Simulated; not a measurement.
All-electron atom: the dubnium ion Db+ in [Rn] 5f14 6d2.25 7s1.75 (fractional occupations, a model configuration).

Method: Dirac Kohn-Sham, PBE, spin-unpolarised, spherical densities, finite nucleus; open shells are shared between the two j in proportion to 2j + 1; Fermi nuclear charge, rms radius 5.96 fm (estimated from 0.836 A^(1/3) + 0.57 fm); computed with a radial shooting solver on a logarithmic mesh with Libxc functionals.

Energy parts (hartree):
part                        energy
total                  -39718.9168
kinetic                 53122.4166
electron-nucleus      -106669.8185
Hartree                 14445.4145
exchange-correlation     -616.9293

Orbitals (lengths in bohr, moments of r in powers of bohr):
[
 {"orbital": "1s1/2", "occ.": "2", "eigenvalue (hartree)": "-5919.708", "<r>": "0.01106", "<r^4>": "9.346e-08", "small-component weight": "1.75e-01"},
 {"orbital": "2s1/2", "occ.": "2", "eigenvalue (hartree)": "-1166.568", "<r>": "0.04547", "<r^4>": "0.00001173", "small-component weight": "4.24e-02"},
 {"orbital": "2p1/2", "occ.": "2", "eigenvalue (hartree)": "-1132.741", "<r>": "0.03592", "<r^4>": "6.344e-06", "small-component weight": "4.28e-02"},
 {"orbital": "2p3/2", "occ.": "4", "eigenvalue (hartree)": "-854.4947", "<r>": "0.04810", "<r^4>": "0.00001576", "small-component weight": "3.38e-02"},
 {"orbital": "3s1/2", "occ.": "2", "eigenvalue (hartree)": "-306.6991", "<r>": "0.1195", "<r^4>": "0.0004183", "small-component weight": "1.48e-02"},
 {"orbital": "3p1/2", "occ.": "2", "eigenvalue (hartree)": "-290.5825", "<r>": "0.1111", "<r^4>": "0.0003433", "small-component weight": "1.49e-02"},
 {"orbital": "3p3/2", "occ.": "4", "eigenvalue (hartree)": "-224.3104", "<r>": "0.1328", "<r^4>": "0.0006625", "small-component weight": "1.22e-02"},
 {"orbital": "3d3/2", "occ.": "4", "eigenvalue (hartree)": "-199.0423", "<r>": "0.1136", "<r^4>": "0.0004048", "small-component weight": "1.21e-02"},
 {"orbital": "3d5/2", "occ.": "6", "eigenvalue (hartree)": "-186.8446", "<r>": "0.1197", "<r^4>": "0.0004822", "small-component weight": "1.15e-02"},
 {"orbital": "4s1/2", "occ.": "2", "eigenvalue (hartree)": "-84.28694", "<r>": "0.2570", "<r^4>": "0.007998", "small-component weight": "5.65e-03"},
 {"orbital": "4p1/2", "occ.": "2", "eigenvalue (hartree)": "-76.60627", "<r>": "0.2531", "<r^4>": "0.007838", "small-component weight": "5.57e-03"},
 {"orbital": "4p3/2", "occ.": "4", "eigenvalue (hartree)": "-58.22752", "<r>": "0.2937", "<r^4>": "0.01391", "small-component weight": "4.54e-03"},
 {"orbital": "4d3/2", "occ.": "4", "eigenvalue (hartree)": "-46.18730", "<r>": "0.2861", "<r^4>": "0.01356", "small-component weight": "4.32e-03"},
 {"orbital": "4d5/2", "occ.": "6", "eigenvalue (hartree)": "-43.03031", "<r>": "0.2974", "<r^4>": "0.01568", "small-component weight": "4.09e-03"},
 {"orbital": "4f5/2", "occ.": "6", "eigenvalue (hartree)": "-27.17405", "<r>": "0.2781", "<r^4>": "0.01373", "small-component weight": "3.74e-03"},
 {"orbital": "4f7/2", "occ.": "8", "eigenvalue (hartree)": "-26.27252", "<r>": "0.2834", "<r^4>": "0.01470", "small-component weight": "3.65e-03"},
 {"orbital": "5s1/2", "occ.": "2", "eigenvalue (hartree)": "-20.41183", "<r>": "0.5163", "<r^4>": "0.1240", "small-component weight": "2.04e-03"},
 {"orbital": "5p1/2", "occ.": "2", "eigenvalue (hartree)": "-17.12499", "<r>": "0.5285", "<r^4>": "0.1396", "small-component weight": "1.93e-03"},
 {"orbital": "5p3/2", "occ.": "4", "eigenvalue (hartree)": "-12.15965", "<r>": "0.6119", "<r^4>": "0.2509", "small-component weight": "1.53e-03"},
 {"orbital": "5d3/2", "occ.": "4", "eigenvalue (hartree)": "-7.36163", "<r>": "0.6599", "<r^4>": "0.3637", "small-component weight": "1.29e-03"},
 {"orbital": "5d5/2", "occ.": "6", "eigenvalue (hartree)": "-6.63817", "<r>": "0.6872", "<r^4>": "0.4289", "small-component weight": "1.21e-03"},
 {"orbital": "5f5/2", "occ.": "6", "eigenvalue (hartree)": "-1.22437", "<r>": "0.8876", "<r^4>": "1.691", "small-component weight": "7.46e-04"},
 {"orbital": "5f7/2", "occ.": "8", "eigenvalue (hartree)": "-1.10184", "<r>": "0.9140", "<r^4>": "1.946", "small-component weight": "7.10e-04"},
 {"orbital": "6s1/2", "occ.": "2", "eigenvalue (hartree)": "-3.36302", "<r>": "1.113", "<r^4>": "2.743", "small-component weight": "5.22e-04"},
 {"orbital": "6p1/2", "occ.": "2", "eigenvalue (hartree)": "-2.31793", "<r>": "1.219", "<r^4>": "4.126", "small-component weight": "4.33e-04"},
 {"orbital": "6p3/2", "occ.": "4", "eigenvalue (hartree)": "-1.48266", "<r>": "1.484", "<r^4>": "9.288", "small-component weight": "2.90e-04"},
 {"orbital": "6d3/2", "occ.": "0.9", "eigenvalue (hartree)": "-0.41313", "<r>": "2.213", "<r^4>": "59.21", "small-component weight": "1.25e-04"},
 {"orbital": "6d5/2", "occ.": "1.35", "eigenvalue (hartree)": "-0.36438", "<r>": "2.380", "<r^4>": "79.93", "small-component weight": "1.07e-04"},
 {"orbital": "7s1/2", "occ.": "1.75", "eigenvalue (hartree)": "-0.48554", "<r>": "2.919", "<r^4>": "137.0", "small-component weight": "7.20e-05"},
 {"orbital": "7p1/2", "occ.": "0", "eigenvalue (hartree)": "-0.29974", "<r>": "3.584", "<r^4>": "325.0", "small-component weight": "4.61e-05"},
 {"orbital": "7p3/2", "occ.": "0", "eigenvalue (hartree)": "-0.22593", "<r>": "4.344", "<r^4>": "684.3", "small-component weight": "3.21e-05"}
]

The highest occupied level is 6d5/2 at -9.915 eV. The electron density at the nucleus is 1.878e+07 e/bohr^3. The density falls to 0.001 e/bohr^3 at r = 4.51 bohr.

The calculation behind this needed 0.31 s on one thread (processor not recorded).
